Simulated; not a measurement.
Reaction (ligand exchange at the Si–C bond): `FC1=C([SiH3])N1` + HCl → `[SiH3]Cl` + `FC1=CN1`

Calculated with an electronic-structure code (gas phase, PBE0-D4/def2-TZVP geometries, no zero-point term in ΔE). CBS: MP2 limit from def2 TZ/QZ plus the TZ coupled-cluster correction, frozen cores. This one scheme is used for every species. Functionals use def2-TZVPP.

`FC1=C([SiH3])N1`:

Z-matrix (Å, degrees):
```
Si
C 1 1.821
H 1 1.484 2 107.6
H 1 1.484 2 109.9 3 -120.5
H 1 1.484 2 109.7 3 119.6
C 2 1.279 1 167.5 3 45.1
N 2 1.683 1 134.1 3 167.7
F 6 1.296 2 148.1 1 -46.0
H 7 1.024 2 108.0 1 92.6
```

HCl:

Z-matrix (Å, degrees):
```
Cl
H 1 1.279
```

`[SiH3]Cl`:

Cartesian coordinates in Å:
```
Si 0.063 0.084 -0.074
Cl -0.937 -1.262 1.111
H 0.054 1.402 0.601
H -0.632 0.169 -1.379
H 1.452 -0.393 -0.259
```

`FC1=CN1`:

Cartesian coordinates in Å:
```
F -0.087 -1.237 -1.493
C -0.059 -0.365 -0.537
C 0.149 0.810 -0.112
N -0.480 -0.358 0.807
H 0.205 1.878 -0.063
H 0.272 -0.728 1.397
```

CCSD(T)/CBS gives -49.7 kJ/mol.

Another level gave -56.8 kJ/mol. Which?
A. LC-ωPBE/def2-TZVPP
B. PBE/def2-TZVPP
C. r2SCAN0-D4/def2-TZVPP
D. HF/def2-TZVPP

A. LC-ωPBE -56.8, PBE -45.1, r2SCAN0-D4 -50.4, HF/def2-TZVPP -61.5 kJ/mol.

What do rigid-rotor, harmonic-oscillator terms from PBE0-D4/def2-TZVP frequencies (298.15 K, 1 bar) make of the CCSD(T)/CBS value? (Best estimate.)

The program gave: ΔZPE = +8.8 kJ/mol, ΔH = -44.3 kJ/mol, ΔS = 3 J/(mol·K), ΔG = -45.4 kJ/mol.

Largest T1 diagnostic among the species: 0.014.

From r2SCAN to r2SCAN0 (25 % exact exchange), in def2-TZVPP and without D4, ΔE moves by −5.3 kJ/mol. In def2-TZVPP, CCSD(T) changes the Hartree–Fock value by +15.7 kJ/mol (the triples alone add +3.6 kJ/mol) and MP2 changes it by +14.6 kJ/mol. At CCSD(T), def2-SVP lies +7.4 kJ/mol from the extrapolated value and def2-TZVPP +4.0 kJ/mol.

CCSD(T)/CBS has its own doubt, a few kJ/mol and more with outer-core shells, so smaller differences from it don't rank the levels.

Wall-clock times of runs on species here (2 to 9 atoms): CCSD(T)/def2-SVP single point (4 runs), 0.1 to 6 s each; PBE0-D4/def2-TZVPP single point (4 runs), 0.2 to 3.7 s each; r2SCAN0-D4/def2-TZVPP single point (4 runs), 0.55 to 6.5 s each; CCSD(T)/def2-TZVPP single point (4 runs), 0.25 s to 2.6 min each; PBE0-D4/def2-TZVP relaxation (4 runs), 0.65 to 69 s each; PBE0-D4/def2-TZVP vibrational analysis (4 runs), 1.5 s to 3 min each. They ran on 2 threads of Arm Neoverse V1 or Arm Neoverse V2 (where recorded). Some hosts were shared, so the times are rough. The program was a development build.
